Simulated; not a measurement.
K6+, 13 electrons, occupied as [Ne] 3s2 3p1. Calculated with a radial shooting solver on a logarithmic mesh with Libxc functionals: non-relativistic Kohn-Sham, SCAN, spin-polarised, spherical densities, point nucleus; open shells are filled with parallel spins first; meta-GGA in the generalised Kohn-Sham scheme.

Radial electron density D(r) = 4 pi r^2 rho(r):

r (bohr),D(r) (e/bohr),spin D(r)
0.004207,0.8639,0.00000956
0.004743,1.076,0.0000127
0.005305,1.318,0.0000167
0.005981,1.633,0.0000226
0.00669,1.988,0.0000304
0.007543,2.447,0.0000423
0.008505,3.000,0.0000596
0.009513,3.612,0.0000830
0.01073,4.385,0.000120
0.012,5.228,0.000171
0.01353,6.272,0.000252
0.01513,7.385,0.000364
0.01706,8.727,0.000544
0.01908,10.11,0.000794
0.02151,11.73,0.00119
0.02426,13.45,0.00179
0.02713,15.10,0.00262
0.03059,16.86,0.00392
0.03421,18.41,0.00568
0.03858,19.90,0.00840
0.04315,21.02,0.0120
0.04865,21.84,0.0175
0.05441,22.16,0.0245
0.06135,22.00,0.0348
0.06917,21.31,0.0487
0.07737,20.27,0.0654
0.08724,18.87,0.0882
0.09758,17.51,0.114
0.11,16.27,0.147
0.1231,15.54,0.182
0.1387,15.42,0.221
0.1552,16.03,0.255
0.175,17.35,0.285
0.1973,19.12,0.302
0.2207,20.80,0.299
0.2488,22.12,0.272
0.2783,22.52,0.224
0.3138,21.75,0.152
0.3509,19.88,0.0795
0.3957,16.88,0.0150
0.4426,13.56,-0.0106
0.499,10.04,0.0218
0.5626,7.093,0.138
0.6293,5.173,0.311
0.7096,4.051,0.548
0.7936,3.680,0.775
0.8948,3.633,0.970
1.001,3.576,1.06
1.128,3.269,1.03
1.262,2.718,0.892
1.423,1.965,0.672
1.605,1.229,0.439
1.795,0.6878,0.257
2.024,0.3127,0.123
2.263,0.1266,0.0526
2.552,0.03942,0.0175
2.854,0.01086,0.00515
3.218,0.002156,0.00111
3.6,0.0003743,0.000208

D(r) has 2 maxima, at r = 0.0557, 0.276 bohr, and minima at 0.133 bohr, inside which lie 2.17 electrons.

The calculation behind this took 0.19 s on one thread (processor not recorded).
